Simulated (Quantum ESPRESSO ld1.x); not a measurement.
The numbers below are computed, except where a source is named.
Problem. Np69+, configuration [Ar] 3d6. Level of theory: Dirac Kohn-Sham, LDA (Slater exchange, Perdew-Zunger correlation), spin-unpolarised, spherical densities, point nucleus; open shells are shared between the two j in proportion to 2j + 1 (ld1.x of Quantum ESPRESSO 7.5). Some entries of the table are withheld. Estimate them.

orbital  occ.  eigenvalue (eV)  <1/r> (bohr^-1)  <r> (bohr)
1s1/2       2          -124008            125.5     0.01342
2s1/2       2         -27311.8              (1)     0.05533
2p1/2       2         -26561.7            31.76     0.04474
2p3/2       4         -22485.0            23.19     0.05496
3s1/2       2         -10223.4            12.06      0.1398
3p1/2       2              (2)              (3)      0.1306
3p3/2       4              (4)              (5)      0.1471
3d3/2     2.4         -8443.17            9.515      0.1257
3d5/2     3.6         -8227.37            9.057      0.1306

Solution. 
(1) 2s1/2 <1/r> (bohr^-1): 31.91
(2) 3p1/2 eigenvalue (eV): -9913.05
(3) 3p1/2 <1/r> (bohr^-1): 11.95
(4) 3p3/2 eigenvalue (eV): -8884.81
(5) 3p3/2 <1/r> (bohr^-1): 9.648

Cost: the calculation behind this took 0.85 s on one thread (processor not recorded).
